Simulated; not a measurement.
Species: the astatine ion At6+. Configuration: [Xe] 4f14 5d10 6s1.

Calculated with a radial shooting solver on a logarithmic mesh with Libxc functionals: scalar-relativistic Kohn-Sham, LB94 model potential, spin-polarised, spherical densities, finite nucleus; open shells are filled with parallel spins first (spin-orbit coupling, left out, can overturn this in heavy ions); Fermi nuclear charge, rms radius 5.5391 fm.

Energy parts (eV):
kinetic: 711686.43
electron-nucleus: -1554256.42
Hartree: 231853.45
(The LB94 potential has no energy functional, so no total or exchange-correlation energy is given.)

Orbitals (lengths in bohr, moments of r in powers of bohr; r(90%) holds 90 % of the orbital's charge):
[
 {"orbital": "1s up", "occ.": "1", "eigenvalue (eV)": "-96240.70", "r(90%)": "0.0281", "<1/r>": "107.3", "<r^4>": "2.937e-07"},
 {"orbital": "1s down", "occ.": "1", "eigenvalue (eV)": "-96240.61", "r(90%)": "0.0281", "<1/r>": "107.3", "<r^4>": "2.937e-07"},
 {"orbital": "2s up", "occ.": "1", "eigenvalue (eV)": "-17533.71", "r(90%)": "0.1000", "<1/r>": "25.24", "<r^4>": "0.00004168"},
 {"orbital": "2s down", "occ.": "1", "eigenvalue (eV)": "-17533.67", "r(90%)": "0.1000", "<1/r>": "25.24", "<r^4>": "0.00004168"},
 {"orbital": "2p up", "occ.": "3", "eigenvalue (eV)": "-14936.35", "r(90%)": "0.0959", "<1/r>": "21.90", "<r^4>": "0.00003541"},
 {"orbital": "2p down", "occ.": "3", "eigenvalue (eV)": "-14936.32", "r(90%)": "0.0959", "<1/r>": "21.90", "<r^4>": "0.00003541"},
 {"orbital": "3s up", "occ.": "1", "eigenvalue (eV)": "-4346.188", "r(90%)": "0.243", "<1/r>": "9.341", "<r^4>": "0.001484"},
 {"orbital": "3s down", "occ.": "1", "eigenvalue (eV)": "-4346.153", "r(90%)": "0.243", "<1/r>": "9.341", "<r^4>": "0.001484"},
 {"orbital": "3p up", "occ.": "3", "eigenvalue (eV)": "-3608.924", "r(90%)": "0.251", "<1/r>": "8.385", "<r^4>": "0.001681"},
 {"orbital": "3p down", "occ.": "3", "eigenvalue (eV)": "-3608.895", "r(90%)": "0.251", "<1/r>": "8.385", "<r^4>": "0.001681"},
 {"orbital": "3d up", "occ.": "5", "eigenvalue (eV)": "-2888.573", "r(90%)": "0.236", "<1/r>": "7.850", "<r^4>": "0.001290"},
 {"orbital": "3d down", "occ.": "5", "eigenvalue (eV)": "-2888.544", "r(90%)": "0.236", "<1/r>": "7.850", "<r^4>": "0.001290"},
 {"orbital": "4s up", "occ.": "1", "eigenvalue (eV)": "-1084.697", "r(90%)": "0.520", "<1/r>": "4.031", "<r^4>": "0.03188"},
 {"orbital": "4s down", "occ.": "1", "eigenvalue (eV)": "-1084.659", "r(90%)": "0.520", "<1/r>": "4.031", "<r^4>": "0.03188"},
 {"orbital": "4p up", "occ.": "3", "eigenvalue (eV)": "-844.1513", "r(90%)": "0.562", "<1/r>": "3.605", "<r^4>": "0.04301"},
 {"orbital": "4p down", "occ.": "3", "eigenvalue (eV)": "-844.1239", "r(90%)": "0.562", "<1/r>": "3.605", "<r^4>": "0.04301"},
 {"orbital": "4d up", "occ.": "5", "eigenvalue (eV)": "-574.9911", "r(90%)": "0.602", "<1/r>": "3.254", "<r^4>": "0.05609"},
 {"orbital": "4d down", "occ.": "5", "eigenvalue (eV)": "-574.9666", "r(90%)": "0.602", "<1/r>": "3.254", "<r^4>": "0.05609"},
 {"orbital": "4f up", "occ.": "7", "eigenvalue (eV)": "-280.2593", "r(90%)": "0.652", "<1/r>": "2.895", "<r^4>": "0.07829"},
 {"orbital": "4f down", "occ.": "7", "eigenvalue (eV)": "-280.2308", "r(90%)": "0.652", "<1/r>": "2.895", "<r^4>": "0.07832"},
 {"orbital": "5s up", "occ.": "1", "eigenvalue (eV)": "-266.8882", "r(90%)": "1.11", "<1/r>": "1.762", "<r^4>": "0.6719"},
 {"orbital": "5s down", "occ.": "1", "eigenvalue (eV)": "-266.8527", "r(90%)": "1.11", "<1/r>": "1.761", "<r^4>": "0.6745"},
 {"orbital": "5p down", "occ.": "3", "eigenvalue (eV)": "-196.3364", "r(90%)": "1.28", "<1/r>": "1.511", "<r^4>": "1.155"},
 {"orbital": "5p up", "occ.": "3", "eigenvalue (eV)": "-196.2581", "r(90%)": "1.27", "<1/r>": "1.513", "<r^4>": "1.148"},
 {"orbital": "5d down", "occ.": "5", "eigenvalue (eV)": "-118.1943", "r(90%)": "1.61", "<1/r>": "1.194", "<r^4>": "2.865"},
 {"orbital": "5d up", "occ.": "5", "eigenvalue (eV)": "-117.8823", "r(90%)": "1.61", "<1/r>": "1.197", "<r^4>": "2.841"},
 {"orbital": "6s down", "occ.": "0", "eigenvalue (eV)": "-92.2441", "r(90%)": "2.39", "<1/r>": "0.7645", "<r^4>": "14.42"},
 {"orbital": "6s up", "occ.": "1", "eigenvalue (eV)": "-91.6704", "r(90%)": "2.40", "<1/r>": "0.7627", "<r^4>": "14.54"}
]

The highest occupied level is 6s up at -91.670 eV. The configuration is held as typed, so some empty levels lie below it. Summed over all electrons, <r^2> = 30.24 bohr^2, which gives a Langevin (diamagnetic) susceptibility term of -23.9 x 10^-6 cm^3/mol. The electron density at the nucleus is 3.81e+06 e/bohr^3 (large components only). For comparison, the ionisation energy in NIST's Atomic Spectra Database is 85 eV (theoretical). In exact Kohn-Sham theory the highest level is minus the ionisation energy, but local and semilocal functionals leave it too shallow, through self-interaction and a potential that decays too fast; potentials with the right tail come closer. Spin moment in Bohr magnetons: 1. The density falls to 0.001 e/bohr^3 at r = 2.88 bohr.

Time and hardware: the run behind this took 0.25 s of wall time on one thread (processor not recorded).
